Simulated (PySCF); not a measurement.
C₆H₅F, SMILES C=C=C(F)C#CC. Heavy atoms are numbered as in [CH2:1]=[C:2]=[C:3]([F:4])[C:5]#[C:6][CH3:7]. Hydrogens are named by the atom that carries them.

Geometry optimised at B3LYP-D3(BJ)/def2-SVP. The structure was generated by enumeration, and PubChem lists no compound with its InChIKey, so it may never have been made.

The numbers are results of ωB97X/def2-TZVP run with PySCF, not measurements.

Atomic charges (e), one atom of each kind:

| atom | Löwdin | meta-Löwdin |
|---|---|---|
| C1 (CH2) | -0.17 | -0.24 |
| C2 | -0.05 | -0.01 |
| C3 | -0.28 | 0.25 |
| F4 | 0.18 | -0.27 |
| C5 | -0.05 | -0.10 |
| C6 | -0.07 | -0.01 |
| C7 (CH3) | -0.28 | -0.33 |
| H on C1 | 0.14 | 0.14 |
| H on C7 | 0.14 | 0.14 |

Give the Mayer and Wiberg (Löwdin basis) orders of the bonds. (The exact figures need the calculation; the answer reports its results.)


```json
[
 {"bond": "C1–C2", "Mayer": "1.91", "Wiberg": "2.18"},
 {"bond": "C2–C3", "Mayer": "1.84", "Wiberg": "1.87"},
 {"bond": "C3–F4", "Mayer": "1.14", "Wiberg": "1.66"},
 {"bond": "C3–C5", "Mayer": "1.09", "Wiberg": "1.28"},
 {"bond": "C5–C6", "Mayer": "2.89", "Wiberg": "2.70"},
 {"bond": "C6–C7", "Mayer": "0.85", "Wiberg": "1.37"}
]
```
